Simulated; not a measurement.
# MP2, SCS-MP2 and SOS-MP2 from spin components

System: C4H10O2, singlet, geometry from GFN2-xTB. Level: MP2/def2-SV(P). Sums are taken with unrounded values, so a last digit can differ.

Here is a job for the program.
Input:
```yaml
crystal:
  periodic: [false, false, false]
  atoms:
    - {symbol: C, position_ang: [2.54950472, 0.54334797, -0.24605806]}
    - {symbol: O, position_ang: [1.38345909, -0.09997987, 0.19559518]}
    - {symbol: C, position_ang: [0.23988357, 0.24045846, -0.55972664]}
    - {symbol: C, position_ang: [-0.95499430, -0.50342354, 0.04806535]}
    - {symbol: C, position_ang: [-2.24478646, -0.19004403, -0.69843881]}
    - {symbol: O, position_ang: [-1.11983341, -0.13106068, 1.39642165]}
    - {symbol: H, position_ang: [2.45241018, 1.63403526, -0.17660422]}
    - {symbol: H, position_ang: [3.35582024, 0.20771282, 0.40294336]}
    - {symbol: H, position_ang: [2.78045923, 0.27681584, -1.28466438]}
    - {symbol: H, position_ang: [0.06530137, 1.32623464, -0.51216537]}
    - {symbol: H, position_ang: [0.37389487, -0.04723821, -1.61269568]}
    - {symbol: H, position_ang: [-0.74305430, -1.58420892, -0.01046806]}
    - {symbol: H, position_ang: [-2.44188471, 0.87797047, -0.66031259]}
    - {symbol: H, position_ang: [-2.17127461, -0.50778994, -1.73444189]}
    - {symbol: H, position_ang: [-3.06987896, -0.70923108, -0.22025609]}
    - {symbol: H, position_ang: [-0.24844409, -0.16800953, 1.80947925]}
basis:
  gaussian:
    orbitals: def2-SV_P_.json
magnetization: {spin_polarized: false}
correlation: {method: mp2}
```
The basis file holds def2-SV(P) in the JSON format of the Basis Set Exchange.

It gave an SCF energy of -306.734949 Eh, a same-spin correlation energy of -0.216964 Eh and an opposite-spin one of -0.652052 Eh.

Q: Work out the MP2, SCS-MP2 (6/5 and 1/3) and SOS-MP2 (1.3 and 0) correlation and total energies.

A: MP2: -0.652052 + (-0.216964) = -0.869015 Eh, total -307.603964 Eh, as the program printed. SCS-MP2: 1.2 × (-0.652052) + (-0.216964)/3 = -0.854783 Eh, total -307.589732 Eh. SOS-MP2: 1.3 × (-0.652052) = -0.847667 Eh, total -307.582616 Eh. Opposite spins carry 75 % of the MP2 correlation; same-spin pairs are already kept apart by exchange.
